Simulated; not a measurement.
Saddle point of C₂H₅BO₂, closed shell (CH₅B ([BH2][CH3]) + CO₂ → C₂H₅BO₂ ([BH2][O][C]([CH3])[O]); bonds formed: B1–O5, C2–C6; bonds broken: B1–C2), PBE0-D4/def2-TZVP structure:

| atom | x (Å) | y (Å) | z (Å) |
| --- | --- | --- | --- |
| B1 | -1.0087 | 0.2630 | -0.1975 |
| C2 | 0.4295 | -0.7614 | -0.2014 |
| H3 | -1.8222 | -0.2784 | 0.4903 |
| H4 | -1.2536 | 0.5253 | -1.3373 |
| O5 | -0.4604 | 1.5398 | 0.5346 |
| C6 | 0.6322 | 0.9695 | 0.6226 |
| O7 | 1.7303 | 1.0655 | 1.0053 |
| H8 | 0.7649 | -1.2881 | 0.6899 |
| H9 | 1.2536 | -0.5934 | -0.8919 |
| H10 | -0.2654 | -1.4420 | -0.7147 |

Energies are electronic, without zero-point energy. Barriers and step energies count from the start structure reached by relaxing down the imaginary mode; all methods use the PBE0-D4 structures, on which another method's saddle can fall below an end. Basis: def2-TZVPP, with def2-QZVPP for the basis limit; cores frozen in the correlated methods. B3LYP uses VWN-RPA correlation. Extrapolation: Hartree–Fock as exp(−7.88 √X), correlation as X^−2.97.

```json
{"method": "SPW92", "barrier (eV)": "0.388", "step energy (eV)": "-1.114"}
{"method": "PBE-D4", "barrier (eV)": "0.916", "step energy (eV)": "-0.680"}
{"method": "BLYP-D4", "barrier (eV)": "1.272", "step energy (eV)": "-0.593"}
{"method": "r2SCAN-D4", "barrier (eV)": "1.050", "step energy (eV)": "-0.701"}
{"method": "B97M-V", "barrier (eV)": "1.280", "step energy (eV)": "-0.620"}
{"method": "PBE0-D4", "barrier (eV)": "1.021", "step energy (eV)": "-0.809"}
{"method": "B3LYP-D4", "barrier (eV)": "?", "step energy (eV)": "-0.721"}
{"method": "r2SCAN0-D4", "barrier (eV)": "?", "step energy (eV)": "-0.822"}
{"method": "BHLYP-D4", "barrier (eV)": "1.477", "step energy (eV)": "-0.867"}
{"method": "CAM-B3LYP-D4", "barrier (eV)": "1.299", "step energy (eV)": "-0.861"}
{"method": "wB97X-V", "barrier (eV)": "1.230", "step energy (eV)": "-0.816"}
{"method": "wB97M-V", "barrier (eV)": "1.182", "step energy (eV)": "-0.805"}
{"method": "B2PLYP", "barrier (eV)": "?", "step energy (eV)": "-0.674"}
{"method": "PBE-QIDH", "barrier (eV)": "1.127", "step energy (eV)": "-0.819"}
{"method": "RPA on PBE", "barrier (eV)": "1.279", "step energy (eV)": "-0.670"}
{"method": "HF", "barrier (eV)": "2.118", "step energy (eV)": "-0.718"}
{"method": "MP2", "barrier (eV)": "1.218", "step energy (eV)": "-0.651"}
{"method": "CCSD", "barrier (eV)": "1.410", "step energy (eV)": "-0.777"}
{"method": "CCSD(T)", "barrier (eV)": "1.277", "step energy (eV)": "-0.742"}
```

Task: Fill in the withheld barriers. (To be estimated.)

Result: The calculation gives: B2PLYP 1.358; B3LYP-D4 1.323; r2SCAN0-D4 1.104 eV. Each is the energy of the saddle less that of the start structure, by the same method.

For comparison, the barrier by CCSD(T) at an estimated basis limit (MP2 extrapolated from triple and quadruple zeta, plus CCSD(T) − MP2 in triple zeta) is 1.258 eV.

The T1 diagnostic stays at or below 0.017.

Labels in which every atom is bracketed show which atoms are joined, not bond orders.

For scale, one of the runs: CCSD(T)/def2-TZVPP, 225 basis functions, launched by `dft run in.yaml --threads 4 --pin off --events-out ev --progress --plain --max-ram 9574MiB`. The run took 100 s on 4 CPU threads of an Intel Xeon (shared host), with 4 GiB of host memory at its peak.
